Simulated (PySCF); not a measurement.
31P chemical shifts

Computational details: structure optimised with GFN2-xTB, shieldings: GIAO PBE0/pcSseg-1, in PySCF (one conformer, gas phase, averaged over atoms made equivalent by symmetry, fast rotation or ring inversion, no relativistic terms).

Shieldings were converted by a linear fit to measured shifts: 31P (scatter 18.1 ppm rms vs H3PO4, solution or neat liquid). Occasional misses reach two or three times the rms, and more in compound classes unlike the fitted ones.

Question: Give the 31P shifts of `PP1CC1`, `C=CC[Si@H](P)[Si](F)(F)F`.

Answer: 
| compound | environment | δ (ppm) |
| --- | --- | --- |
| [PH2:1][P:2]1[CH2:3][CH2:4]1 | P1: phosphorus bonded to P, 2 H | -152.2 |
| [PH2:1][P:2]1[CH2:3][CH2:4]1 | P2: phosphorus bonded to 2 C, P, in a 3-membered ring | -242.2 |
| C=CC[Si@H](P)[Si](F)(F)F | phosphorus bonded to Si, 2 H | -253.1 |

Question: Order these by 31P shift, lowest first.
A. COC(=O)/P=C(/F)C(C)C
B. C=CC[Si@@](C)(P)[SiH2]C=C
C. F[Si](F)(F)[Si@@H](P)C1CC1
D. C=CP1CC[SiH]([SiH3])CC1
E. CSc1csc(C)p1
F. C[P@@H](=S)c1ccsc1

Answer: C (-246.6 ppm, phosphorus bonded to Si, 2 H), B (-230.8 ppm, phosphorus bonded to Si, 2 H), D (-36.6 ppm, phosphorus bonded to 3 C, in a 6-membered ring), F (-13.5 ppm, phosphorus bonded to 2 C, S, H), A (120.4 ppm, phosphorus bonded to 2 C), E (176.5 ppm, phosphorus bonded to 2 C, in a 5-membered ring).

Time and hardware: 8 timed runs behind this (PBE0/pcSseg-1 NMR shielding; inputs of 10 to 24 atoms) took 7.7 s to 3.4 min of wall time each (median 73 s), on one thread of various Arm Neoverse processors (where recorded). Some hosts were shared, so the times are rough.
